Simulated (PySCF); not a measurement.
These 2 structures share the formula C2H3AlF3N. The calculation used PBE0-D3(BJ)/def2-SVP geometry optimisation, gas phase in PySCF. Energies are electronic, without zero-point or thermal terms, for one conformer each. No frequencies were run at this level. Point groups hold within 0.08 Å.

Question: Order them by energy at this level, lowest first, and give relative energies in kcal/mol.
A. `C[N+]#[C-]->[Al]([F])([F])[F]` (Al(CNMe)F3)
B. Al(NCMe)F3 (`CC#[N]->[Al]([F])([F])[F]`)

Answer: B (0.0), A (21.8).

```csv
SMILES,E (Eh),E rel (kcal/mol),dipole (D),point group,"A, B, C (MHz)"
CC#[N]->[Al]([F])([F])[F],-674.01040,0.0,9.85,near C3v,"3243, 1071, 1070"
C[N+]#[C-]->[Al]([F])([F])[F],-673.97568,21.8,9.43,–,"3232, 1022, 1021"
```

Q: How do the relative energies change in single points at B3LYP/pcSseg-1 (pcSseg-2 on Al) (no added dispersion term) on the same geometries?

A: 
```csv
SMILES,PBE0-D3(BJ)/def2-SVP (kcal/mol),B3LYP/pcSseg-1 (pcSseg-2 on Al) (kcal/mol),shift
CC#[N]->[Al]([F])([F])[F],0.0,0.0,0.0
C[N+]#[C-]->[Al]([F])([F])[F],21.8,21.8,0.0
```

Each column counts from its own lowest isomer. The order is unchanged; the largest shift is 0.0 kcal/mol.

Wall-clock times with 10 atoms in the input: B3LYP/pcSseg-1 Al:pcSseg-2 NMR shielding (2 runs), 13 to 26 s each; PBE0-D3(BJ)/def2-SVP geometry optimisation (2 runs), 35 to 45 s each. They ran on one thread of Arm Neoverse V1 or Intel Xeon at 2.7 GHz. Each time covers all that its run computed. The hosts were shared with other jobs.
